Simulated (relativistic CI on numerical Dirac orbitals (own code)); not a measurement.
Level scheme of Ds100+

Method of calculation: Dirac-Coulomb-Breit CI, orbitals from a KLI potential per configuration, model QED, unscaled Slater integrals (own radial code, finite nucleus).

Configurations in the expansion (outside the closed core 1s2): 2s²2p⁶, 2s²2p⁵3s, 2s²2p⁵3p, 2s²2p⁵3d, 2s2p⁶3s, 2s²2p⁵4s, 2s2p⁶3p, 2s²2p⁵4p, 2s²2p⁴3s², 2s²2p⁵4d, 2s²2p⁵4f, 2s2p⁶3d, 2s²2p⁴3s3p, 2s²2p⁴3s3d, 2s²2p⁴3p², 2s²2p⁴3p3d. Levels of other configurations are missing.

```
No.    Configuration  Term  J  E (10³ cm⁻¹)    %       jj configuration (%)
  1           2s²2p⁶    ¹S  0             0  100               closed (100)
  2         2s²2p⁵3s   ³P°  2        142880  100           2p3/2^3 3s (100)
  3         2s²2p⁵3s   ¹P°  1        143012   67           2p3/2^3 3s (100)
  4         2s²2p⁵3p    ³D  2        145135   50        2p3/2^3 3p1/2 (100)
  5         2s²2p⁵3p    ³P  1        145154   50        2p3/2^3 3p1/2 (100)
  6         2s²2p⁵3p    ³D  3        167826  100        2p3/2^3 3p3/2 (100)
  7         2s²2p⁵3p    ¹P  1        167847   56        2p3/2^3 3p3/2 (100)
  8         2s²2p⁵3p    ³P  2        168030   67        2p3/2^3 3p3/2 (100)
  9         2s²2p⁵3p    ¹S  0        168873   66        2p3/2^3 3p3/2 (100)
 10         2s²2p⁵3d   ³P°  0        169979  100        2p3/2^3 3d3/2 (100)
 11         2s²2p⁵3d   ³F°  3        170021   53        2p3/2^3 3d3/2 (100)
 12         2s²2p⁵3d   ³P°  1        170084   57        2p3/2^3 3d3/2 (100)
 13         2s²2p⁵3d   ³D°  2        170184   54        2p3/2^3 3d3/2 (100)
 14         2s²2p⁵3d   ³F°  4        174266  100        2p3/2^3 3d5/2 (100)
 15         2s²2p⁵3d   ¹D°  2        174390   47        2p3/2^3 3d5/2 (100)
 16         2s²2p⁵3d   ³D°  3        174515   71        2p3/2^3 3d5/2 (100)
 17         2s²2p⁵3d   ¹P°  1        174852   62        2p3/2^3 3d5/2 (100)
 18         2s²2p⁵4s   ³P°  2        216962  100           2p3/2^3 4s (100)
 19         2s²2p⁵4s   ¹P°  1        217005   67           2p3/2^3 4s (100)
 20         2s²2p⁵4p    ³D  2        217859   50        2p3/2^3 4p1/2 (100)
 21         2s²2p⁵4p    ³P  1        217868   50        2p3/2^3 4p1/2 (100)
 22         2s²2p⁵3s   ³P°  0        223101  100     2p1/2 2p3/2^4 3s (100)
 23         2s²2p⁵3s   ³P°  1        223110   67     2p1/2 2p3/2^4 3s (100)
 24         2s²2p⁵3p    ³D  1        225170   74  2p1/2 2p3/2^4 3p1/2 (100)
 25         2s²2p⁵3p    ³P  0        226008   61   2p1/2 2p3/2^4 3p1/2 (93)
 26         2s²2p⁵4p    ³D  3        227122  100        2p3/2^3 4p3/2 (100)
 27         2s²2p⁵4p    ¹P  1        227124   56        2p3/2^3 4p3/2 (100)
 28         2s²2p⁵4p    ³P  2        227200   67        2p3/2^3 4p3/2 (100)
 29         2s²2p⁵4p    ¹S  0        227567   61         2p3/2^3 4p3/2 (92)
 30         2s²2p⁵4d   ³P°  0        227938  100        2p3/2^3 4d3/2 (100)
 31         2s²2p⁵4d   ³F°  3        227951   53        2p3/2^3 4d3/2 (100)
 32         2s²2p⁵4d   ³P°  1        227974   57        2p3/2^3 4d3/2 (100)
 33         2s²2p⁵4d   ³D°  2        228011   54        2p3/2^3 4d3/2 (100)
 34         2s²2p⁵4d   ³F°  4        229788  100        2p3/2^3 4d5/2 (100)
 35         2s²2p⁵4d   ¹D°  2        229835   47        2p3/2^3 4d5/2 (100)
 36         2s²2p⁵4d   ³D°  3        229882   71        2p3/2^3 4d5/2 (100)
 37         2s²2p⁵4d   ¹P°  1        230002   61        2p3/2^3 4d5/2 (100)
 38         2s²2p⁵4f    ³G  4        230186   53        2p3/2^3 4f5/2 (100)
 39         2s²2p⁵4f    ³D  1        230197  100        2p3/2^3 4f5/2 (100)
 40         2s²2p⁵4f    ³F  2        230225   50        2p3/2^3 4f5/2 (100)
 41         2s²2p⁵4f    ³F  3        230238   50        2p3/2^3 4f5/2 (100)
 42          2s2p⁶3s    ³S  1        230342  100                2s 3s (100)
 43         2s²2p⁵4f    ³G  5        231013  100        2p3/2^3 4f7/2 (100)
 44          2s2p⁶3s    ¹S  0        231022   99                 2s 3s (99)
 45         2s²2p⁵4f    ¹D  2        231045   58        2p3/2^3 4f7/2 (100)
 46         2s²2p⁵4f    ¹F  3        231053   43        2p3/2^3 4f7/2 (100)
 47         2s²2p⁵4f    ³F  4        231064   72        2p3/2^3 4f7/2 (100)
 48          2s2p⁶3p   ³P°  1        232578   67             2s 3p1/2 (100)
 49          2s2p⁶3p   ³P°  0        232637  100             2s 3p1/2 (100)
 50         2s²2p⁵3p    ³D  2        248115   50  2p1/2 2p3/2^4 3p3/2 (100)
 51         2s²2p⁵3p    ³P  1        248140   50  2p1/2 2p3/2^4 3p3/2 (100)
 52         2s²2p⁵3d   ³F°  2        250315   75  2p1/2 2p3/2^4 3d3/2 (100)
 53         2s²2p⁵3d   ³D°  1        250525   50  2p1/2 2p3/2^4 3d3/2 (100)
 54         2s²2p⁵3d   ³P°  2        254656   46   2p1/2 2p3/2^4 3d5/2 (97)
 55         2s²2p⁵3d   ³F°  3        254688   44  2p1/2 2p3/2^4 3d5/2 (100)
 56          2s2p⁶3p   ³P°  2        255397   97              2s 3p3/2 (97)
 57          2s2p⁶3p   ¹P°  1        255493   67             2s 3p3/2 (100)
 58          2s2p⁶3d    ³D  1        257602  100             2s 3d3/2 (100)
 59          2s2p⁶3d    ³D  2        257610   62             2s 3d3/2 (100)
 60          2s2p⁶3d    ³D  3        261850  100             2s 3d5/2 (100)
 61          2s2p⁶3d    ¹D  2        262029   62             2s 3d5/2 (100)
 62        2s²2p⁴3s²    ³P  2        287142   66               2p3/2^2 (99)
 63        2s²2p⁴3s²    ¹S  0        288081   66               2p3/2^2 (99)
 64  2p⁴(3P)3s<4P>3p   ⁵P°  2        288854   23     2p3/2^2 3s 3p1/2 (100)
 65  2p⁴(3P)3s<4P>3p   ³D°  3        289025   40     2p3/2^2 3s 3p1/2 (100)
 66  2p⁴(3P)3s<2P>3p   ¹D°  2        289159   25     2p3/2^2 3s 3p1/2 (100)
 67  2p⁴(3P)3s<2P>3p   ³P°  1        289220   34     2p3/2^2 3s 3p1/2 (100)
 68  2p⁴(1S)3s<2S>3p   ³P°  0        289809   78     2p3/2^2 3s 3p1/2 (100)
 69  2p⁴(1S)3s<2S>3p   ³P°  1        290041   51     2p3/2^2 3s 3p1/2 (100)
 70   2p⁴(3P)3p²(1S)    ³P  2        291405   30       2p3/2^2 3p1/2^2 (99)
```

Energies count from the lowest computed level; ° marks odd parity. Percentages are summed over parent terms; the parents shown are those of the largest component, closed shells are left out there, and <> holds an intermediate term. Filled j subshells are mostly left out of the jj labels.

The mean weight of the leading LS term, summed over parents, in these 70 levels is 67 %, and that of the leading jj configuration (from the same eigenvectors) 100 %, so jj coupling describes them better and the LS labels are nominal.

At this charge energies of transitions that change n are usually good to better than 1 %, and those within a shell (Δn = 0) to a few per cent.

LS names give the leading component of a level, which can be under half, so a name can repeat, a term be missing and a line seem to break the LS rules.

Run time: the calculation behind this took 1.3 s of wall time on one thread (processor not recorded).
